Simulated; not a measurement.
```yaml
crystal:
  periodic: [false, false, false]
  atoms:
    - {symbol: C, position_ang: [0.116667, 3.457107, -2.507120]}
    - {symbol: In, position_ang: [-0.332894, 0.184326, -0.060000]}
    - {symbol: S, position_ang: [2.982156, -2.437821, 1.620855]}
    - {symbol: Ge, position_ang: [-0.414689, -3.432539, 3.134948]}
    - {symbol: H, position_ang: [-1.153912, 2.802147, -4.437392]}
    - {symbol: H, position_ang: [-0.961259, 5.245838, -1.839786]}
    - {symbol: H, position_ang: [1.935835, 4.076219, -3.221824]}
    - {symbol: H, position_ang: [-1.038775, -6.207794, 1.870347]}
    - {symbol: H, position_ang: [-1.184013, -3.039170, 5.712531]}
basis:
  gaussian: {orbitals: def2-SVP, nuclear_model: gaussian}
hamiltonian: {xc: {name: B97}}
output: {forces: true}
```

```sh
$ dft run in.yaml --threads 4 --pin off --events-out ev --progress --plain --max-ram 10444MiB
```

It prints (some lines left out):

```
Functional definition: B97
1214 factors; integrals over basis functions are off by at most 5.0e-4 eV
mean field evaluation 1: about -73586.0217 eV, gradient 4.9e1 eV
mean field evaluation 2: about -73235.1111 eV, gradient 1.9e2 eV
mean field evaluation 4: about -73478.2544 eV, gradient 6.7e1 eV
mean field evaluation 8: about -73605.9944 eV, gradient 3.7e0 eV
mean field evaluation 16: about -73606.2453 eV, gradient 3.0e0 eV
mean field evaluation 32: about -73606.2985 eV, gradient 7.3e-6 eV
mean field -73606.29845017 eV, -2704.9815759026 hartree, gradient 7.3e-6 eV, S^2 0.000000; 10 other end points of the search recorded, 0 dependent functions left out
reference -73606.29849114 eV, -2704.9815774085 hartree; 40, 40 occupied and 75, 75 virtual orbitals, 1214 factors
Total energy: -73606.29849114 eV, -2704.9815774085 hartree
Atom 0 at     0.116667     3.457107    -2.507120 Å, force     0.324034     2.017260    -1.387284 eV/Å
Atom 1 at    -0.332894     0.184326    -0.060000 Å, force     0.394331     0.047272    -0.120384 eV/Å
Atom 2 at     2.982156    -2.437821     1.620855 Å, force    -1.091257     0.046410     0.217453 eV/Å
Atom 3 at    -0.414689    -3.432539     3.134948 Å, force    -0.202773    -0.504969     0.838265 eV/Å
Atom 4 at    -1.153912     2.802147    -4.437392 Å, force     1.039324     0.507963     1.515979 eV/Å
Atom 5 at    -0.961259     5.245838    -1.839786 Å, force     1.384729    -2.083338    -0.848997 eV/Å
Atom 6 at     1.935835     4.076219    -3.221824 Å, force    -2.777580    -0.802425     1.020303 eV/Å
Atom 7 at    -1.038775    -6.207794     1.870347 Å, force     0.281936     1.167686     0.619642 eV/Å
Atom 8 at    -1.184013    -3.039170     5.712531 Å, force     0.647257    -0.395858    -1.854977 eV/Å
Dipole moment:    -0.732612    -0.112397     0.283432 e Å
```

Task: Something in this input is off. What?

Result: The coordinates are in bohr but typed as ångström. Self-consistency was reached. The result belongs to that input, not to the molecule as meant.
